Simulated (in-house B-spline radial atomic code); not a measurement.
## Ionising the hassium ion Hs⁹⁺ with different functionals

Computed with an all-electron radial atomic-structure program (B-spline basis): scalar-relativistic (spin-free X2C) Hamiltonian, Fermi nucleus of rms radius 5.96664 fm, spin-polarised at highest spin, spherical fractional occupations for the functionals, and exact exchange of hybrids averaged over the configuration. The ionisation energy is the difference of two self-consistent energies, [Rn] 5f13 → [Rn] 5f12, without Breit or QED terms; ε is the level of the shell that loses the electron (its least bound occupied spin orbital). There is no spin-orbit coupling in this Hamiltonian.

```tsv
method	rung	ΔSCF (eV)	-ε(5f) (eV)
PBE0	global hybrid	183.52	175.06
B3LYP	global hybrid	183.39	174.17
TPSSh	global hybrid	183.50	172.77
M06-2X	global hybrid	183.16	179.03
BHandHLYP	global hybrid	183.08	178.46
r2SCAN0	global hybrid	?	?
B97-1	global hybrid	183.45	174.37
HSE06	range-separated hybrid	183.47	174.60
wB97X	range-separated hybrid	183.30	177.14
CAM-B3LYP	range-separated hybrid	?	?
LC-wPBE	range-separated hybrid	183.44	176.89
```

Task: What does CAM-B3LYP give?

Result: ΔSCF 183.29 eV, and -ε(5f) = 176.14 eV.

Task: What does r2SCAN0 give?

Result: ΔSCF 183.92 eV, and -ε(5f) = 175.53 eV.

Task: Among the functionals, which spreads more, the ΔSCF values or the orbital energies?

Result: The orbital energies: ΔSCF values span about 0.84 eV and the orbital energies 6.26 eV; here energy differences depend much less on the functional than eigenvalues do.

Task: How do they compare with the NIST value?

Result: NIST lists 174 eV ± 2.2 (tabulated theory, ground level to ground level). Errors run from +9.18 to +10.02 eV. The correlated functionals all miss on the same side by more than they spread, so the cause is common to them (spin-orbit coupling, Breit-QED terms, multiplet and fine-structure energies, or a listed next ion that isn't the cheapest removal here) and closeness doesn't rank the functionals.

Cost: 11 timed runs behind this took 1.2 to 5.7 s of wall time each (median 1.6 s), on one thread (processor not recorded).
